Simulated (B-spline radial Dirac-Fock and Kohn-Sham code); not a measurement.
How the binding energies of No¹³⁺ add up

System: the No¹³⁺ ion in the configuration 1s2 2s2 2p6 3s2 3p6 3d10 4s2 4p6 4d10 4f14 5s2 5p6 5d10 5f7 6s2 6p2; nuclear rms radius 5.8989 fm (A = 259).

Input of the calculation (task.json; shells as n, l, electrons):

```json
{"items": [{
  "Z": 102,
  "q": 13,
  "cfg": [[1, 0, 2], [2, 0, 2], [2, 1, 6], [3, 0, 2], [3, 1, 6], [3, 2, 10], [4, 0, 2], [4, 1, 6], [4, 2, 10], [4, 3, 14], [5, 0, 2], [5, 1, 6], [5, 2, 10], [5, 3, 7], [6, 0, 2], [6, 1, 2]],
  "A": 259,
  "rrms": 5.8989,
  "do": ["binding"]
}]}
```

Launch: `python xray_run.py task.json out`

These are calculated numbers from a radial finite-basis atomic code; the model is multi-electron Dirac-Fock with separately optimised hole states, Breit and Lamb-shift corrections added in first order. The model has no electron correlation. Energies are counted from the vacuum level.

All terms are in eV, carry their sign (relaxation lowers the binding energy) and add up to the binding energy; ⟨r⟩ is the mean radius of the orbital in the initial state.

```
subshell  −ε (Koopmans)  relaxation    Gaunt  retardation      QED  binding energy  ⟨r⟩ (bohr)
       K       150643.2     -110.26  -768.35        74.91  -372.08        149467.4       0.012
      L1        29720.3      -63.67   -99.40         8.11   -66.09         29499.3       0.048
      L2        28755.0      -70.45  -165.70        14.14    -8.97         28524.0       0.038
      L3        22263.3      -61.83   -98.31        24.92    -9.41         22118.7       0.050
      M1         8022.6      -34.49   -20.78         1.81   -15.42          7953.7       0.125
      M2         7578.7      -36.43   -34.02         2.28    -2.56          7508.0       0.117
      M3         6030.0      -31.73   -19.64         5.25    -2.65          5981.2       0.138
      M4         5348.1      -35.86   -15.02         1.55     0.98          5299.8       0.118
      M5         5057.4      -34.41   -10.67         1.68     0.29          5014.3       0.124
      N1         2393.7      -14.65    -5.18         0.46    -4.25          2370.1       0.270
      N2         2185.3      -14.97    -8.50         0.54    -0.60          2161.8       0.267
      N3         1755.9      -12.60    -4.43         1.33    -0.66          1739.5       0.305
      N4         1430.2      -13.10    -2.77         0.24     0.30          1414.8       0.298
      N5         1354.4      -12.45    -1.69         0.29     0.13          1340.7       0.309
      N6          925.2      -13.76    -0.25        -0.10     0.31           911.4       0.291
      N7          904.2      -13.40     0.25        -0.09     0.23           891.2       0.296
      O1          760.3       -4.50    -1.33         0.12    -1.15           753.4       0.546
      O2          670.2       -4.36    -2.11         0.12    -0.13           663.7       0.561
      O3          555.7       -3.31    -1.02         0.34    -0.15           551.5       0.636
      O4          420.0       -2.89    -0.49         0.04     0.09           416.7       0.681
      O5          402.3       -2.63    -0.25         0.06     0.05           399.5       0.705
    O6,7          247.3       -1.74     0.12        -0.02     0.06           245.8       0.839
      P1          287.8       -0.68    -0.36         0.03    -0.33           286.4       1.076
    P2,3          236.6       -0.43    -0.37         0.07    -0.03           235.9       1.270
```

For the deepest level, K (1s), the Breit terms make up -0.464 % of the binding energy, QED -0.249 % and orbital relaxation -0.074 %.

Spin-orbit splittings: 2p 6405.3 eV, 3p 1526.8 eV, 3d 285.5 eV, 4p 422.2 eV, 4d 74.13 eV, 4f 20.22 eV, 5p 112.2 eV, 5d 17.25 eV.

Going to the tabulated ground configuration of the next ion removes an electron from P2,3 (6p), computed at 235.9 eV. NIST lists 267 ± 14 eV as the ionisation energy of this species (theoretical), +31.13 eV from the computed value. Where a p, d or f shell is open in either ion the computed value averages over both j values and all terms, while the table refers to the lowest levels; that difference holds spin-orbit splitting (largest in heavy or highly charged ions), term energies where several electrons share open shells, and correlation, and it can reach 10 % or more.
